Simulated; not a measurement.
[SnMe3]- (C3H9Sn⁻). The state is a singlet with charge -1. Geometry PBE0-D4/def2-SVPD.

```
atom   x (Å)   y (Å)   z (Å)
 Sn1   0.185   0.172   1.270
  C2   1.869  -0.162  -0.189
  H3   2.606   0.658  -0.153
  H4   1.472  -0.225  -1.218
  H5   2.400  -1.104   0.031
  C6  -0.807   1.702  -0.055
  H7  -0.868   1.323  -1.091
  H8  -0.239   2.647  -0.068
  H9  -1.831   1.926   0.289
 C10  -1.037  -1.516   0.412
 H11  -2.092  -1.436   0.721
 H12  -0.660  -2.498   0.743
 H13  -0.999  -1.487  -0.692
```

In the def2 sets Sn takes a core potential; there is no spin–orbit coupling. B3LYP takes the VWN-RPA correlation. HSE06 is defined as in plane-wave codes, on full-range PBE exchange. At PBE-D4/def2-SVPD, r2SCAN-D4/def2-TZVPD, HSE06-D4/def2-TZVPD the highest occupied level of the charge -1 singlet lies above zero (up to 0.57 eV). By energy differences its removal costs 1.98 eV (vertical, to the charge 0 doublet, at PBE0-D4/def2-TZVPD).

Problem. Estimate the orbital energies around the gap (eV) with PBE-D4/def2-SVPD, r2SCAN-D4/def2-TZVPD, B3LYP-D4/def2-TZVPD, HSE06-D4/def2-TZVPD, ωB97X-V/def2-TZVPD.

Solution. 
| orbital | PBE-D4/def2-SVPD | r2SCAN-D4/def2-TZVPD | B3LYP-D4/def2-TZVPD | HSE06-D4/def2-TZVPD | ωB97X-V/def2-TZVPD |
| --- | --- | --- | --- | --- | --- |
| HOMO−9 | -5.44 | -5.73 | -6.63 | -6.47 | -9.61 |
| HOMO−8 | -5.03 | -5.42 | -6.32 | -6.15 | -9.17 |
| HOMO−7 | -4.86 | -5.24 | -6.13 | -5.96 | -8.93 |
| HOMO−6 | -4.85 | -5.23 | -6.13 | -5.96 | -8.93 |
| HOMO−5 | -4.51 | -4.89 | -5.78 | -5.60 | -8.52 |
| HOMO−4 | -4.51 | -4.88 | -5.77 | -5.60 | -8.52 |
| HOMO−3 | -4.49 | -4.86 | -5.75 | -5.58 | -8.49 |
| HOMO−2 | -1.20 | -1.42 | -2.12 | -1.94 | -4.57 |
| HOMO−1 | -1.20 | -1.41 | -2.11 | -1.94 | -4.57 |
| HOMO | 0.57 | 0.35 | -0.22 | 0.06 | -2.30 |
| LUMO | 3.73 | 3.87 | 3.52 | 3.40 | 4.77 |
| LUMO+1 | 3.88 | 3.94 | 3.70 | 3.60 | 5.19 |
| LUMO+2 | 3.88 | 3.94 | 3.70 | 3.60 | 5.19 |
| LUMO+3 | 4.29 | 4.34 | 3.96 | 3.87 | 5.51 |
| LUMO+4 | 5.36 | 5.31 | 5.02 | 4.91 | 6.56 |
| LUMO+5 | 5.36 | 5.31 | 5.03 | 4.92 | 6.57 |

Timing: 5 timed runs behind this (inputs of 13 atoms) needed 1.6 to 11 s of wall time each (median 3.9 s), on 4 threads of Arm Neoverse V1. For example: PBE-D4/def2-SVPD single point, 1.6 s; B3LYP-D4/def2-TZVPD single point, 3.9 s; r2SCAN-D4/def2-TZVPD single point, 5 s; wB97X-V/def2-TZVPD single point, 11 s. Launch command: `dft run in.yaml --threads 4 --pin off --events-out ev --progress --plain --max-ram 3916MiB`. This isn't a like-for-like benchmark. The hosts were shared, and the program was a development build.
